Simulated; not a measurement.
Reactions of Cl2H4OSi2, SMILES `O[Si]([SiH3])(Cl)Cl`.

Calculated with an electronic-structure code (gas phase, PBE0-D4/def2-TZVP geometries, no zero-point term in ΔE). CCSD(T)/CBS is the MP2 limit (def2-TZVPP, def2-QZVPP) plus CCSD(T) − MP2 in def2-TZVPP, frozen cores. This one scheme is used for every species. DFT in def2-TZVPP. Elements past krypton have def2 core potentials. For Br, Sb outer-core shells are correlated without core-valence functions, which leaves a few kJ/mol of doubt a bond. Scalar relativity is left out up to krypton. Each species was taken in one conformer, which may not be the lowest.

```tsv
reaction	ωB97M-V (kcal/mol)
`O[Si]([SiH3])(Cl)Cl` + `F[CH2][AlH][Br]` → `[SiH3][CH2][AlH][Br]` + `O[Si](F)(Cl)Cl`	-66.8
`O[Si]([SiH3])(Cl)Cl` + H₂O → `O[Si](O)(Cl)Cl` + SiH₄	-27.9
`O[Si]([SiH3])(Cl)Cl` + `OCN[SiH2]F` → `O[Si](O)(Cl)Cl` + `F[SiH2]NC[SiH3]`	-35.8
`O[Si]([SiH3])(Cl)Cl` + H–F → `F[Si]([SiH3])(Cl)Cl` + H₂O	-8.1
`O[Si]([SiH3])(Cl)Cl` + `C[SiH2][AlH][OH]` → `C[SiH2][AlH][O][SiH3]` + `O[SiH](Cl)Cl`	-26.4
`O[Si]([SiH3])(Cl)Cl` → `O[SiH](Cl)Cl` + `[SiH2]`	54.3
`O[Si]([SiH3])(Cl)Cl` + H₂ → `O[SiH](Cl)Cl` + SiH₄	-6.2
`O[Si]([SiH3])(Cl)Cl` + `C=C[CH2][AlH][Cl]` → `C=C[Si](O)(Cl)Cl` + `[SiH3][CH2][AlH][Cl]`	-13.2
`O[Si]([SiH3])(Cl)Cl` + `OC[SiH2]O` → `O[SiH2]C[Si](O)(Cl)Cl` + `O[SiH3]`	-56.5
`O[Si]([SiH3])(Cl)Cl` + `[OH][SbH2]` → `[SiH3][O][SbH2]` + `O[SiH](Cl)Cl`	-24.4
```

(1) Give the CCSD(T)/CBS values in the same order. (An estimate is asked.)

Largest T1 diagnostic: 0.014, for `[OH][SbH2]`.

## Answers

(1) The program gave: -67.7, -25.9, -35.4, -7.9, -26.1, 56.0, -5.2, -13.3, -56.3, -24.0 kcal/mol.

Wall times of runs on species here (2 to 11 atoms): CCSD(T)/def2-QZVPP single point (6 runs), 0.15 s to 1.9 min each on 2 threads, plus one NVIDIA H100 GPU for one of the runs; PBE0-D4/def2-TZVP vibrational analysis (19 runs), 0.15 s to 5.2 min each on 2 to 4 threads, plus one NVIDIA H100 GPU for one of the runs. They ran on various AMD EPYC, Arm Neoverse and Intel Xeon processors (where recorded). Some hosts and some GPUs were shared with other jobs. The program was a development build.
